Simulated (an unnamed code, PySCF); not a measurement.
Pair of molecules: HF (SMILES F) (first 2 atoms) with H4OSi (SMILES O[SiH3]); geometry from B3LYP-D3(BJ)/def2-TZVP, rigid monomers moved along the line of their centres of mass till H2···O3 is 1.53 Å.
(charge 0, multiplicity 1):
```xyz
8

F      1.011    -1.028     0.190
H      0.841    -0.834     1.096
O      0.574    -0.534     2.572
Si    -0.629     0.489     3.119
H      1.127    -0.991     3.211
H     -1.600    -0.259     3.948
H     -1.265     1.013     1.899
H     -0.043     1.581     3.927
```

Quantity: the interaction energy.

Interaction energies are E(AB) − E(A) − E(B) at the monomers' geometry in the complex; basis-set methods are counterpoise corrected.

Correlated levels freeze the cores. CBS(a, b) extrapolates the correlation energy as X⁻³ and adds the Hartree–Fock energy of set b.

Codes used: unnamed code (Gaussian orbitals); PySCF for the dispersion terms. Each number belongs to the level named beside it.

Costs are ratios of core time to PBE/def2-TZVPPD (roughly 5 s), for whole runs (searches for the state included, and forces where a run took them) on one shared machine, so rough; each difference counts from -7.03 kcal/mol (MP2/CBS(aug-cc-pV(D+d)Z, aug-cc-pV(T+d)Z) + ΔCCSD(T)/aug-cc-pV(D+d)Z, a level with limits of its own).

```csv
level,basis functions,cost
PBE/def2-TZVPPD,213,×1
PBE-D3(BJ)/def2-TZVPPD,213,×1
PBE0/def2-TZVPPD,213,×1
PBE0-D3(BJ)/def2-TZVPPD,213,×1
MP2/aug-cc-pV(T+d)Z,262,×1
B3LYP/def2-TZVPPD,213,×1
B3LYP-D3(BJ)/def2-TZVPPD,213,×1
r2SCAN/def2-TZVPPD,213,×2
r2SCAN-D3(BJ)/def2-TZVPPD,213,×2
wB97X-V/def2-TZVPPD,213,×4
wB97M-V/def2-TZVPPD,213,×4
CCSD(T)/aug-cc-pV(D+d)Z,123,×8
```

Each difference (kcal/mol): PBE/def2-TZVPPD -0.28; PBE-D3(BJ)/def2-TZVPPD -0.95; PBE0/def2-TZVPPD -0.81; PBE0-D3(BJ)/def2-TZVPPD -1.40; MP2/aug-cc-pV(T+d)Z 0.14; B3LYP/def2-TZVPPD -0.05; B3LYP-D3(BJ)/def2-TZVPPD -1.16; r2SCAN/def2-TZVPPD -0.95; r2SCAN-D3(BJ)/def2-TZVPPD -1.17; wB97X-V/def2-TZVPPD -0.60; wB97M-V/def2-TZVPPD -0.37; CCSD(T)/aug-cc-pV(D+d)Z 1.32.

The unnamed code is a first-principles code.
